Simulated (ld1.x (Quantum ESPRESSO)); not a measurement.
**Logarithmic derivatives: Cu (Z = 29), ultrasoft**

```json
{"Element": "copper", "Generator": "ld1.x (Quantum ESPRESSO) 7.5", "Type": "ultrasoft", "Functional": "BLYP", "Relativity": "fully relativistic", "Frozen core": "[Ne]", "Valence charge": "19", "Reference configuration": "3s2 3p6 3d8 4s0 4p0 (charge +3)", "Partial waves": "3s (bound): rcut 1.05, rcutus 1.20 bohr; 4s (bound, empty): rcut 1.05, rcutus 1.20 bohr; 3p (bound): rcut 1.00, rcutus 1.25 bohr; 4p (bound, empty): rcut 1.00, rcutus 1.25 bohr; 3d (bound): rcut 1.35, rcutus 1.50 bohr; 3d channel at -3.3 Ry: rcut 1.35, rcutus 1.50 bohr", "Local potential": "all-electron potential smoothed inside 0.95 bohr (lloc = -1)", "Core correction": "a·sin(br)/r model core, default radius (core density twice the valence density)", "Augmentation charge": "built from norm-conserving waves at rcut, not smoothed further"}
```

Open shells are filled in proportion to 2j + 1 (rel_dist='average').

The phase is arctan(r·u′/u) with u = r·R(r), unwrapped; energies in Ry, scanned from -14 to 5 Ry. A pole is an energy at which the radial function vanishes at the test radius. The pseudo phase is shifted by a multiple of π to meet the all-electron one at the reference energy, and phase errors are pseudo minus all-electron; the curves can meet again beyond the range given. Levels narrower than the energy grid can be missing from the lists of poles.

Question: For each channel, where are the poles, and over which energies does the pseudopotential scatter like the atom?

Answer:

| channel | radius (bohr) | reference energy (Ry) | poles, all-electron | poles, pseudo | unbroken range about the reference energy with phases within 0.05 rad | phase error 1 Ry above the reference energy (rad) |
| --- | --- | --- | --- | --- | --- | --- |
| s | 1.65 | -2.57 | -11.65 | -11.65, 0.98 | below -1.9 | -0.102 |
| p1/2 | 1.65 | -1.96 | -8.56 | -8.55, -5.14, 0.83 | not even at the reference energy | +0.378 |
| p3/2 | 1.65 | -1.94 | -8.35 | -8.34, -5.58, 0.83 | not even at the reference energy | +0.401 |
| d3/2 | 1.65 | -3.61 | -3.08 | -3.08 | below 2.1 | -0.000 |
| d5/2 | 1.65 | -3.58 | -3.05 | -3.05 | the whole range | -0.000 |

A Bessel basis up to 400 Ry misses an occupied level by 6.63 Ry, so cutoffs and ghosts were not judged. Its overlap operator is not positive definite in a basis up to 400 Ry (lowest eigenvalue p1/2 -4.12, p3/2 -2.89), so the file is unfit for use: the generalised eigenproblem breaks down once the basis is large enough, and its test numbers describe a broken file.

Phases in the p3/2 channel:

| E (Ry) | all-electron | pseudo |
| --- | --- | --- |
| -14.00 | 1.375 | 4.522 |
| -13.52 | 1.369 | 4.517 |
| -13.04 | 1.363 | 4.511 |
| -12.56 | 1.356 | 4.504 |
| -12.08 | 1.347 | 4.497 |
| -11.60 | 1.337 | 4.487 |
| -11.12 | 1.324 | 4.476 |
| -10.64 | 1.306 | 4.461 |
| -10.16 | 1.280 | 4.438 |
| -9.68 | 1.233 | 4.395 |
| -9.20 | 1.097 | 4.270 |
| -8.72 | -0.739 | 2.428 |
| -8.24 | -1.621 | 1.529 |
| -7.76 | -1.722 | 1.436 |
| -7.28 | -1.767 | 1.399 |
| -6.80 | -1.796 | 1.378 |
| -6.32 | -1.822 | 1.369 |
| -5.84 | -1.846 | 1.404 |
| -5.36 | -1.871 | -1.926 |
| -4.88 | -1.898 | -1.885 |
| -4.40 | -1.929 | -1.894 |
| -3.92 | -1.967 | -1.912 |
| -3.44 | -2.013 | -1.937 |
| -2.96 | -2.072 | -1.968 |
| -2.48 | -2.151 | -2.008 |
| -2.00 | -2.260 | -2.062 |
| -1.52 | -2.420 | -2.142 |
| -1.04 | -2.658 | -2.278 |
| -0.56 | -3.002 | -2.566 |
| -0.08 | -3.414 | -3.360 |
| 0.40 | -3.780 | -4.344 |
| 0.88 | -4.041 | -4.738 |
| 1.36 | -4.215 | -4.932 |
| 1.84 | -4.334 | -5.074 |
| 2.32 | -4.418 | -5.208 |
| 2.80 | -4.481 | -5.360 |
| 3.28 | -4.529 | -5.550 |
| 3.76 | -4.568 | -5.797 |
| 4.24 | -4.600 | -6.105 |
| 4.72 | -4.627 | -6.438 |

The run behind this took 3.5 s on one thread (processor not recorded).
